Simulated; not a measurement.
Al III, configuration [Ne] 3s1. Method: scalar-relativistic Kohn-Sham, r2SCAN, spin-polarised, spherical densities, finite nucleus; open shells are filled with parallel spins first; meta-GGA in the generalised Kohn-Sham scheme; Fermi nuclear charge, rms radius 3.061 fm; computed with a radial shooting solver on a logarithmic mesh with Libxc functionals.

Normalised radial functions P(r) = r R(r), r in bohr:

r          1s up  1s down  2s down
0.004897  0.4225   0.4224   0.1103
0.007019  0.5881   0.5881   0.1535
0.01006   0.8090   0.8090   0.2110
0.01431   1.0870   1.0869   0.2829
0.0205    1.4356   1.4354   0.3719
0.02939   1.8315   1.8314   0.4700
0.04212   2.2245   2.2243   0.5591
0.06038   2.5195   2.5193   0.6029
0.08654   2.5847   2.5846   0.5449
0.124     2.3056   2.3056   0.3200
0.1764    1.7049   1.7050  -0.0937
0.2528    0.9531   0.9533  -0.6544
0.3624    0.3661   0.3661  -1.1473
0.5194    0.0829   0.0829  -1.3096
0.7444    0.0089   0.0089  -1.0476
1.067     0.0003   0.0003  -0.5669
1.529     0.0000   0.0000  -0.1870
2.175     0.0000   0.0000  -0.0329
3.117     0.0000   0.0000  -0.0021
4.468     0.0000   0.0000  0.0000
6.404     0.0000   0.0000  0.0000

1s up: eigenvalue -1542.5 eV, 0 radial nodes, <r> = 0.120 bohr, 90 % of the charge inside 0.215 bohr. 1s down: eigenvalue -1542.3 eV, 0 radial nodes, <r> = 0.120 bohr, 90 % of the charge inside 0.215 bohr. 2s down: eigenvalue -132.13 eV, 1 radial node at r = 0.165 bohr, <r> = 0.623 bohr, 90 % of the charge inside 0.984 bohr.

The calculation behind this took 0.09 s of wall time on one thread (processor not recorded).
